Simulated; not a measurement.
All-electron atom: Sn0.75+ in [Kr] 4d10 5s2 5p(up 1, down 0.25) (fractional occupations, a model configuration).

Calculated with a radial shooting solver on a logarithmic mesh with Libxc functionals: scalar-relativistic Kohn-Sham, PBE, spin-polarised, spherical densities, finite nucleus; Fermi nuclear charge, rms radius 4.6519 fm.

Energy parts (eV):
total: -168081.430
kinetic: 175480.813
electron-nucleus: -406161.637
Hartree: 67078.853
exchange-correlation: -4479.458

Orbitals (lengths in bohr, moments of r in powers of bohr):
| orbital | occ. | eigenvalue (eV) | <r^4> | <1/r> |
|---|---|---|---|---|
| 1s up | 1 | -29018.28 | 3.406e-06 | 53.08 |
| 1s down | 1 | -29018.27 | 3.406e-06 | 53.08 |
| 2s up | 1 | -4385.727 | 0.0005925 | 12.11 |
| 2s down | 1 | -4385.724 | 0.0005925 | 12.11 |
| 2p up | 3 | -3937.801 | 0.0004262 | 11.65 |
| 2p down | 3 | -3937.792 | 0.0004262 | 11.65 |
| 3s up | 1 | -851.0376 | 0.02645 | 4.302 |
| 3s down | 1 | -851.0265 | 0.02645 | 4.302 |
| 3p up | 3 | -704.6430 | 0.02800 | 4.095 |
| 3p down | 3 | -704.6303 | 0.02800 | 4.095 |
| 3d up | 5 | -479.2545 | 0.02549 | 3.865 |
| 3d down | 5 | -479.2433 | 0.02549 | 3.865 |
| 4s up | 1 | -139.7504 | 0.8571 | 1.695 |
| 4s down | 1 | -139.7245 | 0.8565 | 1.695 |
| 4p up | 3 | -95.5309 | 1.251 | 1.538 |
| 4p down | 3 | -95.5019 | 1.248 | 1.538 |
| 4d up | 5 | -31.6795 | 3.840 | 1.217 |
| 4d down | 5 | -31.6015 | 3.766 | 1.219 |
| 5s up | 1 | -16.1273 | 59.71 | 0.5511 |
| 5s down | 1 | -15.5910 | 59.47 | 0.5543 |
| 5p up | 1 | -8.7723 | 167.8 | 0.4281 |
| 5p down | 0.25 | -8.1943 | 174.8 | 0.4269 |

The highest occupied level is 5p down at -8.194 eV. Spin moment in Bohr magnetons: 0.75.

Run time: the run behind this took 0.18 s of wall time on one thread (processor not recorded).
